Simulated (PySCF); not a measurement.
Isomers of C5H5F6P.

All values: PBE0/pcSseg-1 (PySCF) at GFN2-xTB geometries, gas phase, one conformer each.

Problem. Rank by dipole moment, lowest first.
A. `[CH2:1]=[C:2]([CH3:3])[P:4]([C:5]([F:6])([F:7])[F:8])[C:9]([F:10])([F:11])[F:12]` with C1–C2–P4–C5 34°
B. `[F:1][C:2]([F:3])([F:4])[P:5]([CH:6]1[CH2:7][CH2:8]1)[C:9]([F:10])([F:11])[F:12]` with C2–P5–C6–C7 164°
C. `[F:1][C:2]([F:3])([F:4])[CH:5]1[CH2:6][P:7]([C:8]([F:9])([F:10])[F:11])[CH2:12]1` with C2–C5–C6–P7 -96°, C5–C6–P7–C8 -111°, C6–P7–C12–C5 15°, C2–C5–C12–P7 96°
D. `[CH3:1]/[C:2](=[P:3]\[CH2:4][C:5]([F:6])([F:7])[F:8])[C:9]([F:10])([F:11])[F:12]` with C2–P3–C4–C5 -174°
E. `[CH2:1]=[CH:2][P:3]([CH2:4][C:5]([F:6])([F:7])[F:8])[C:9]([F:10])([F:11])[F:12]` with C1–C2–P3–C4 -133°, C2–P3–C4–C5 79°

Solution. E (1.30 D), C (1.53 D), A (2.68 D), B (2.96 D), D (3.26 D).

Problem. Rank by HOMO energy, highest first.
A. `[F:1][C:2]([F:3])([F:4])[P:5]([CH:6]1[CH2:7][CH2:8]1)[C:9]([F:10])([F:11])[F:12]` with C2–P5–C6–C7 164°
B. `[CH2:1]=[C:2]([CH3:3])[P:4]([C:5]([F:6])([F:7])[F:8])[C:9]([F:10])([F:11])[F:12]` with C1–C2–P4–C5 34°
C. `[CH2:1]=[CH:2][P:3]([CH2:4][C:5]([F:6])([F:7])[F:8])[C:9]([F:10])([F:11])[F:12]` with C1–C2–P3–C4 -133°, C2–P3–C4–C5 79°

Solution. B (-7.79 eV), C (-8.13 eV), A (-8.49 eV).

All values together:

| SMILES | μ (D) | HOMO (eV) | LUMO (eV) | lowest IAO charge (e) | highest IAO charge (e) | lowest Hirshfeld charge (e) | highest Hirshfeld charge (e) |
| --- | --- | --- | --- | --- | --- | --- | --- |
| C/C(=P\CC(F)(F)F)C(F)(F)F | 3.26 | -8.12 | -2.54 | -0.498 (C) | +0.812 (C) | -0.143 (C) | +0.253 (C) |
| FC(F)(F)C1CP(C(F)(F)F)C1 | 1.53 | -7.87 | -0.35 | -0.442 (C) | +0.802 (C) | -0.122 (C) | +0.261 (C) |
| FC(F)(F)P(C1CC1)C(F)(F)F | 2.96 | -8.49 | -0.27 | -0.343 (C) | +0.632 (C) | -0.101 (C) | +0.207 (C) |
| C=C(C)P(C(F)(F)F)C(F)(F)F | 2.68 | -7.79 | -0.81 | -0.428 (C) | +0.634 (C) | -0.124 (C) | +0.211 (C) |
| C=CP(CC(F)(F)F)C(F)(F)F | 1.30 | -8.13 | -1.09 | -0.497 (C) | +0.810 (C) | -0.146 (C) | +0.256 (C) |

Conformers: `[CH3:1]/[C:2](=[P:3]\[CH2:4][C:5]([F:6])([F:7])[F:8])[C:9]([F:10])([F:11])[F:12]` with C2–P3–C4–C5 -174°; `[F:1][C:2]([F:3])([F:4])[CH:5]1[CH2:6][P:7]([C:8]([F:9])([F:10])[F:11])[CH2:12]1` with C2–C5–C6–P7 -96°, C5–C6–P7–C8 -111°, C6–P7–C12–C5 15°, C2–C5–C12–P7 96°; `[F:1][C:2]([F:3])([F:4])[P:5]([CH:6]1[CH2:7][CH2:8]1)[C:9]([F:10])([F:11])[F:12]` with C2–P5–C6–C7 164°; `[CH2:1]=[C:2]([CH3:3])[P:4]([C:5]([F:6])([F:7])[F:8])[C:9]([F:10])([F:11])[F:12]` with C1–C2–P4–C5 34°; `[CH2:1]=[CH:2][P:3]([CH2:4][C:5]([F:6])([F:7])[F:8])[C:9]([F:10])([F:11])[F:12]` with C1–C2–P3–C4 -133°, C2–P3–C4–C5 79°.

Time and hardware: 5 timed runs behind this (PBE0/pcSseg-1 NMR shielding; inputs of 17 atoms) needed 41 s to 2.8 min of wall time each (median 47 s), on one thread of Arm Neoverse V1 or Arm Neoverse V2 (where recorded). Some hosts were shared with other jobs.
